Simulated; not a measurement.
Born–Oppenheimer molecular dynamics of BBrH5NSi (9 atoms, charge 0, multiplicity 1). It starts at the highest image of a converged band. Of that band: Neighbouring images differ by up to 1.2 eV, so the band resolves the path poorly. A vibrational analysis at the climbing image gives one clearly imaginary mode, 1337i cm⁻¹: a first-order saddle point.

All numbers below come from RKS PBE-D4/def2-SVP.

| Quantity | Value |
| --- | --- |
| ensemble | NVE (velocity Verlet) |
| time step | 0.5 fs |
| steps asked | 200 |
| starting velocities drawn for | 300 K |
| seed | 10365 |

First frame:

```xyz
9
Properties=species:S:1:pos:R:3
B -0.612 1.478 -0.689
Si 0.085 -0.310 -0.660
N 0.435 -0.850 1.093
Br -0.665 -2.063 -1.865
H -1.002 2.012 -1.707
H -0.357 2.147 0.299
H 1.379 -0.087 0.384
H 1.007 -1.691 1.222
H -0.181 -0.684 1.905
```

Q: How far do the bonds stretch over the last three quarters of this one trajectory? (Pairs bonded in most of those frames.)

A: 
```
   bond  mean (Å)  spread (Å)  shortest  longest
 B1–Si2     2.000       0.075      1.86     2.11
  B1–H5     1.224       0.026      1.18     1.27
  B1–H6     1.228       0.019      1.20     1.26
Si2–Br4     2.378       0.099      2.18     2.48
  N3–H7     1.043       0.053      0.95     1.12
  N3–H8     1.036       0.023      1.00     1.10
  N3–H9     1.039       0.018      1.00     1.10
```

Mean temperature of the second half: 851 K. The conserved energy stayed within 0.31 meV per atom of its start (net change -0.12 meV per atom), so the integration is sound. The system heated up, since it started high on the potential surface and ran downhill. A run of 0.1 ps of so small a system gives no equilibrium averages. The orbitals stay closed-shell, which can raise the energy where a bond breaks towards radicals; this wasn't checked here.

Run time: 5.7 min on 2 threads of Arm Neoverse V1, with other jobs on the host, peak memory 0.14 GiB.
